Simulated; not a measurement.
U, 92 electrons, occupied as [Rn] 5f3 6d1 7d2 (not the ground configuration). Calculated with a radial shooting solver on a logarithmic mesh with Libxc functionals: scalar-relativistic Kohn-Sham, BLYP, spin-polarised, spherical densities, point nucleus; open shells are filled with parallel spins first (spin-orbit coupling, left out, can overturn this in heavy ions).

Normalised radial functions P(r) = r R(r), r in bohr:

```
   r/bohr * 5f up, o 5f down (the largest magnitude, 0.83, reaches the edge; | marks zero, & curves that meet)
0.0006463                             &
 0.001087                             &
 0.001814                             &
 0.003051                             &
 0.005091                             &
 0.008496                             &
  0.01429                             &
  0.02384                             &
  0.04011                             &
  0.06692                             | &
   0.1117                             |     &
   0.1878                             |            &
   0.3134                             |          &
    0.523                     &       |
   0.8797  &                          |
    1.468    &                        |
    2.469                 &           |
     4.12                         o*  |
    6.874                             &
    11.56                             &
    19.29                             &
```

5f up: eigenvalue -9.739 eV, 1 radial node at r = 0.438 bohr, <r> = 1.45 bohr, 90 % of the charge inside 2.36 bohr. 5f down (empty): eigenvalue -8.011 eV, 1 radial node at r = 0.438 bohr, <r> = 1.48 bohr, 90 % of the charge inside 2.43 bohr.

Time and hardware: the calculation behind this took 0.57 s on one thread (processor not recorded).
